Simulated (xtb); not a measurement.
C$_{7}$H$_{7}$, charge +1, singlet, from a rough starting geometry (a state made from the parent by changing its charge); GFN2-xTB (xtb).

The xtb input:
```
$ xtb mol.xyz --gfn 2 --chrg 1 --opt vtight --json

# file mol.xyz
14

C      1.98648764     0.32411352     0.27005317
C      0.62760103     0.06634033     0.07240472
C      0.26526749    -1.30026926    -0.10346006
C     -1.07930650    -1.45338168    -0.20555930
C     -2.10013184    -0.72684916    -0.31604285
C     -1.71871421     0.62255270    -0.14198940
C     -0.42579561     0.95867298     0.00445378
H      2.31390804     0.01306036     1.30253205
H      2.69355343    -0.22263446    -0.40596629
H      2.17871419     1.39640043     0.13939136
H      0.99682956    -2.14626003    -0.13682282
H     -3.18899742    -0.99688546    -0.48197733
H     -2.56664335     1.40664214    -0.12512800
H     -0.18868615     1.99574303     0.21520168
```

Problem. Write the output that xtb gives for this input, abridged.

Solution. 
```
   ID    Z sym.   atoms
    1    6 C      1-7
    2    1 H      8-14

           -------------------------------------------------
          |                Calculation Setup                |
           -------------------------------------------------

           -------------------------------------------------
          |                 G F N 2 - x T B                 |
           -------------------------------------------------

          ...................................................
          :                      SETUP                      :
          :.................................................:
          :  # basis functions                  35          :
          :  # atomic orbitals                  35          :
          :  # shells                           21          :
          :  # electrons                        34          :
          :  max. iterations                   250          :
          :  Hamiltonian                  GFN2-xTB          :
          :  restarted?                      false          :
          :  GBSA solvation                  false          :
          :  PC potential                    false          :
          :  electronic temp.          300.0000000     K    :
          :  accuracy                    1.0000000          :
          :  -> integral cutoff          0.2500000E+02      :
          :  -> integral neglect         0.1000000E-07      :
          :  -> SCF convergence          0.1000000E-05 Eh   :
          :  -> wf. convergence          0.1000000E-03 e    :
          :  Broyden damping             0.4000000          :
          :  net charge                          1          :
          :  unpaired electrons                  0          :
          ...................................................

 iter      E             dE          RMSdq      gap      omega  full diag
   1    -18.3106554 -0.183107E+02  0.594E+00    2.64       0.0  T
   2    -18.3259769 -0.153215E-01  0.347E+00    1.16       1.0  T
   3    -18.2799183  0.460586E-01  0.284E+00    2.84       1.0  T
   4    -18.3715807 -0.916624E-01  0.464E-01    1.60       1.0  T
   5    -18.3738828 -0.230216E-02  0.189E-01    1.72       1.0  T
   6    -18.3742769 -0.394021E-03  0.567E-02    1.68       1.0  T
   7    -18.3742764  0.450515E-06  0.238E-02    1.69       1.1  T
   8    -18.3742792 -0.273302E-05  0.827E-03    1.68       3.2  T
   9    -18.3742798 -0.643917E-06  0.295E-03    1.68       9.1  T
[...]
 * total energy  :   -18.0121112 Eh     change       -0.1736596E-06 Eh
 * total energy  :   -18.0121114 Eh     change       -0.1768186E-06 Eh
 * total energy  :   -18.0121115 Eh     change       -0.1823589E-06 Eh
 * total energy  :   -18.0121117 Eh     change       -0.1881391E-06 Eh
 * total energy  :   -18.0121119 Eh     change       -0.1922690E-06 Eh
 * total energy  :   -18.0121121 Eh     change       -0.1932934E-06 Eh
 * total energy  :   -18.0121123 Eh     change       -0.1906236E-06 Eh
 * total energy  :   -18.0121125 Eh     change       -0.1852685E-06 Eh
 * total energy  :   -18.0121127 Eh     change       -0.1784418E-06 Eh
 * total energy  :   -18.0121128 Eh     change       -0.1715245E-06 Eh
 * total energy  :   -18.0121130 Eh     change       -0.1653888E-06 Eh
 * total energy  :   -18.0121131 Eh     change       -0.8462579E-07 Eh
   *** GEOMETRY OPTIMIZATION CONVERGED AFTER 44 ITERATIONS ***
         :: total energy             -18.012113082430 Eh    ::
[...]
largest (>0.10) Wiberg bond orders for each atom

 ---------------------------------------------------------------------------
     #   Z sym  total        # sym  WBO       # sym  WBO       # sym  WBO
 ---------------------------------------------------------------------------
     1   6 C    3.974 --     2 C    1.038     9 H    0.953    10 H    0.951
                             8 H    0.941
     2   6 C    3.958 --     7 C    1.422     3 C    1.189     1 C    1.038
                             5 C    0.136     4 C    0.110
     3   6 C    3.969 --     4 C    1.657     2 C    1.189    11 H    0.906
                             6 C    0.137
     4   6 C    3.762 --     3 C    1.657     5 C    1.606     6 C    0.125
                             2 C    0.110
     5   6 C    3.968 --     4 C    1.606     6 C    1.241    12 H    0.916
                             2 C    0.136
     6   6 C    3.959 --     7 C    1.483     5 C    1.241    13 H    0.920
                             3 C    0.137     4 C    0.125
     7   6 C    3.985 --     6 C    1.483     2 C    1.422    14 H    0.928
     8   1 H    0.987 --     1 C    0.941
     9   1 H    0.988 --     1 C    0.953
    10   1 H    0.987 --     1 C    0.951
    11   1 H    0.973 --     3 C    0.906
    12   1 H    0.972 --     5 C    0.916
    13   1 H    0.980 --     6 C    0.920
    14   1 H    0.982 --     7 C    0.928
 ---------------------------------------------------------------------------

Topologies differ in total number of bonds
Writing topology from bond orders to xtbtopo.mol

molecular dipole:
                 x           y           z       tot (Debye)
 q only:       -0.623      -0.325      -0.078
   full:       -0.753      -0.573      -0.113       2.423
molecular quadrupole (traceless):
                xx          xy          yy          xz          yz          zz
 q only:       11.169       0.283      -0.435       2.741       1.046     -10.734
  q+dip:       13.179      -0.270       0.944       3.355       1.442     -14.124
   full:       10.843       0.594       0.844       2.872       1.296     -11.687

optimized geometry written to: xtbopt.xyz

           -------------------------------------------------
          | TOTAL ENERGY              -18.012113082430 Eh   |
          | GRADIENT NORM               0.000040141770 Eh/α |
          | HOMO-LUMO GAP               1.750433442725 eV   |
           -------------------------------------------------

normal termination of xtb
```
